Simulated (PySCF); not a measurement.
**A series of derivatives of CC1[SiH2][SiH2][SiH2]1**

Parent skeleton `[CH3:1][CH:2]1[SiH2:3][SiH2:4][SiH2:5]1`; one hydrogen on atom 4 is replaced by X. Hydrogens on one atom are averaged.

Non-relativistic Hamiltonian, a single conformation, equivalent nuclei averaged, no solvent model. Geometry from GFN2-xTB; shieldings: GIAO PBE0/pcSseg-1; PySCF 2.14.

Chemical shifts δ = σref − σ; 13C (σref 186.93) and 29Si (σref 349.16) and 1H (σref 31.72) against TMS, all at this level.

Parent (X = H): C1 21.7, C2 10.5, Si3/Si5 -47.5, Si4 -101.2, H(C1) 1.42, H(C2) 1.59, H(Si3)/H(Si5) 4.54, H(Si4) 4.18 ppm. Effects are Δδ = δ(X) − δ(H), positive for deshielding.

Task: Order these by the shift of Si4, most shielded first.
A. X = propynyl
B. X = nPr
C. X = OH
D. X = vinyl
E. X = NH2
F. X = NMe2

Result: A (+22.3 ppm), D (+47.7 ppm), B (+56.8 ppm), E (+80.9 ppm), F (+103.1 ppm), C (+123.2 ppm).

Task: Order these by the shift of C2, most shielded first.
A. X = NH2
B. X = propynyl
C. X = Cl
D. X = vinyl
E. X = OH

Result: E (-10.0 ppm), A (-8.2 ppm), C (-5.5 ppm), D (-3.0 ppm), B (-1.1 ppm).

Time and hardware: 10 timed runs behind this (PBE0/pcSseg-1 NMR shielding; inputs of 15 to 24 atoms) needed 19 s to 1.7 min of wall time each (median 72 s), on one thread of Arm Neoverse N1 or Arm Neoverse V1. The hosts were shared with other jobs.
